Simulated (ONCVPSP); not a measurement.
## PBE ONCV dataset for Bi, scalar-relativistic all-electron reference.

ONCVPSP 4.0.1 input, shortened (lines: element, Z, core and valence counts, functional; n l f; lmax; l rc ep ncon nbas qcut; lloc lpopt rc5 dvloc0; l nproj debl; icmod fcfact rcfact), PBE, scalar-relativistic:

```
  Bi 83.00   11    4        4      upf
    1    0    2.00
    2    0    2.00
    2    1    6.00
    3    0    2.00
    3    1    6.00
    3    2   10.00
    4    0    2.00
    4    1    6.00
    4    2   10.00
    5    0    2.00
    5    1    6.00
    4    3   14.00
    5    2   10.00
    6    0    2.00
    6    1    3.00
    3
    0    1.45    0.00    4    8    3.90
    1    2.35    0.00    5    9    3.90
    2    1.25    0.00    5    8    8.10
    3    0.50    0.00    4    8   31.50
    4    5    0.30    6.00
    0    1    3.60
    1    2    1.30
    2    2    1.30
    3    2    3.10
    3    3.00    1.75
```

All-electron outer shells of the reference configuration (PBE, scalar-relativistic, ld1.x):

| shell | level (eV) | outermost node (bohr) | outermost maximum (bohr) |
| --- | --- | --- | --- |
| 5s | -157.79 | 0.44 | 0.77 |
| 4f | -152.59 | – | 0.34 |
| 5p | -95.86 | 0.48 | 0.86 |
| 5d | -27.08 | 0.51 | 1.03 |
| 6s | -14.48 | 0.98 | 1.88 |
| 6p | -4.57 | 1.14 | 2.44 |

(1) Is a potential produced?

Results:

(1) No. ONCVPSP 4.0.1 stopped with "optimize: ERROR ps0norm > uunorm, code will stop": the continuity conditions at rc already need more norm inside rc than the all-electron wave has, so norm conservation cannot be met. It happened in the s channel.

The ONCVPSP run behind this lasted 0.44 s of wall time on one thread (processor not recorded).
